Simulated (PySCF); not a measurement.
COS, triplet, geometry from GFN2-xTB (a higher spin typed on purpose: for a closed-shell molecule this is an excited state); PBE/6-31G*, IEF-PCM(chloroform) run with PySCF.

PySCF was given this input:
```python
from pyscf import gto, scf, dft, solvent

mol = gto.Mole()
mol.atom = '''
    O    -1.610382   -0.082317   -0.031523
    C    -0.590761    0.491657    0.110805
    S     1.026726   -0.143213   -0.025790
'''
mol.basis = '6-31g*'
mol.charge = 0
mol.spin = 2
mol.verbose = 3
mol.build()

mf = dft.UKS(mol)
mf.xc = 'pbe'
mf = mf.PCM()
mf.with_solvent.method = 'IEF-PCM'
mf.with_solvent.eps = 4.7113
mf.kernel()
```

Predict the main parts of the log of this PySCF run.


```
WARN: PCM is an experimental feature. It is still in testing.
Features and APIs may be changed in the future.

converged SCF energy = -511.109602622464  <S^2> = 2.0029555  2S+1 = 3.0019697
```
